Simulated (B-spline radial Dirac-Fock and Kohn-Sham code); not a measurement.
X-ray scattering factor of U⁵⁰⁺

System: U⁵⁰⁺ in the configuration 1s2 2s2 2p6 3s2 3p6 3d10 4s2 4p6 4d6.

The computed values come from an atomic code on a B-spline grid: relativistic Hartree-Fock (Dirac-Fock) wave functions, averaged over the configuration. f₀ is the Fourier transform of the spherical electron density, S the Waller-Hartree incoherent function, and s = sin θ/λ. The electron scattering factor follows from the Mott-Bethe formula f_e = 0.023934 Å⁻¹·(Z − f₀)/s².

```csv
s (Å⁻¹),f₀,S,f_e (Å)
0,42.000,0.000,–
0.05,41.964,0.031,479.028
0.1,41.855,0.125,120.017
0.15,41.675,0.279,53.532
0.2,41.425,0.492,30.261
0.25,41.108,0.761,19.489
0.3,40.725,1.082,13.636
0.35,40.280,1.452,10.105
0.4,39.777,1.866,7.812
0.45,39.220,2.319,6.238
0.5,38.613,2.806,5.111
0.6,37.268,3.863,3.639
0.7,35.782,4.998,2.746
0.8,34.196,6.175,2.162
0.9,32.551,7.365,1.757
1,30.886,8.545,1.463
1.1,29.234,9.700,1.242
1.2,27.627,10.820,1.070
1.4,24.634,12.943,0.823
1.6,22.030,14.906,0.654
1.8,19.850,16.720,0.533
2,18.066,18.388,0.442
2.5,14.862,21.922,0.295
3,12.556,24.651,0.211
3.5,10.561,26.833,0.159
4,8.813,28.669,0.124
5,6.361,31.621,0.082
6,5.138,33.834,0.058
```

f₀ starts at the number of electrons, 42, and has fallen to half at s ≈ 1.69 Å⁻¹. The sum of ⟨r²⟩ over the electrons is 1.972 bohr². For an ion f_e diverges as s goes to zero, because of the net charge.
